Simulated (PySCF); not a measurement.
# Relativistic terms along the 10-electron series

Hartree-Fock calculated with PySCF 2.14 for the closed shells 1s1/2, 2s1/2, 2p1/2, 2p3/2, each ion in its own even-tempered s, p basis with a Gaussian nucleus. DC is four-component Dirac-Coulomb; Gaunt and Breit enter at first order (for levels, after relaxing the spinors in their mean field); X2C-1e keeps the bare 1/r₁₂; QED is absent.

```json
{"ion": "P⁵⁺", "E(DC) (hartree)": "-335.206", "DC − non-relativistic (hartree)": "-0.8372", "X2C-1e − DC (hartree)": "0.02714", "Gaunt (hartree)": "0.07420", "Breit (hartree)": "0.06906"}
{"ion": "V¹³⁺", "E(DC) (hartree)": "-877.227", "DC − non-relativistic (hartree)": "-5.205", "X2C-1e − DC (hartree)": "0.1080", "Gaunt (hartree)": "0.3171", "Breit (hartree)": "0.2917"}
{"ion": "Ge²²⁺", "E(DC) (hartree)": "-1804.041", "DC − non-relativistic (hartree)": "-21.05", "X2C-1e − DC (hartree)": "0.3071", "Gaunt (hartree)": "0.9395", "Breit (hartree)": "0.8601"}
{"ion": "Nb³¹⁺", "E(DC) (hartree)": "-3077.894", "DC − non-relativistic (hartree)": "-59.91", "X2C-1e − DC (hartree)": "0.6683", "Gaunt (hartree)": "2.097", "Breit (hartree)": "1.916"}
{"ion": "Sb⁴¹⁺", "E(DC) (hartree)": "-4921.245", "DC − non-relativistic (hartree)": "-151.0", "X2C-1e − DC (hartree)": "1.326", "Gaunt (hartree)": "4.238", "Breit (hartree)": "3.868"}
{"ion": "Pr⁴⁹⁺", "E(DC) (hartree)": "-6741.565", "DC − non-relativistic (hartree)": "-281.6", "X2C-1e − DC (hartree)": "2.106", "Gaunt (hartree)": "6.786", "Breit (hartree)": "6.193"}
{"ion": "Ir⁶⁷⁺", "E(DC) (hartree)": "-12099.074", "DC − non-relativistic (hartree)": "-901.4", "X2C-1e − DC (hartree)": "5.049", "Gaunt (hartree)": "16.22", "Breit (hartree)": "14.83"}
{"ion": "Ac⁷⁹⁺", "E(DC) (hartree)": "-16816.670", "DC − non-relativistic (hartree)": "-1741", "X2C-1e − DC (hartree)": "8.427", "Gaunt (hartree)": "26.44", "Breit (hartree)": "24.22"}
{"ion": "Sg⁹⁶⁺", "E(DC) (hartree)": "-25597.063", "DC − non-relativistic (hartree)": "-4042", "X2C-1e − DC (hartree)": "16.98", "Gaunt (hartree)": "49.20", "Breit (hartree)": "45.30"}
```

Q: Estimate the missing row, Dy⁵⁶⁺.

A: The calculation gives E(DC) (hartree) -8605.714; DC − non-relativistic (hartree) -457.3; X2C-1e − DC (hartree) 3.023; Gaunt (hartree) 9.769; Breit (hartree) 8.918.

Q: With what power of Z does each term grow between Z = 23 and Z = 106?

A: DC − non-relativistic: 4.36; X2C-1e − DC: 3.31; Gaunt: 3.30; Breit: 3.30. One-electron relativistic terms scale as Z⁴α² at low Z and faster as Zα grows; two-electron ones (picture change, Gaunt, Breit) as Z³α².

Time and hardware: 10 timed runs behind this needed 80 s to 3.6 min of wall time each (median 2.4 min), on one thread of various Arm Neoverse and Intel Xeon processors. The hosts were shared with other jobs, which can slow a run.
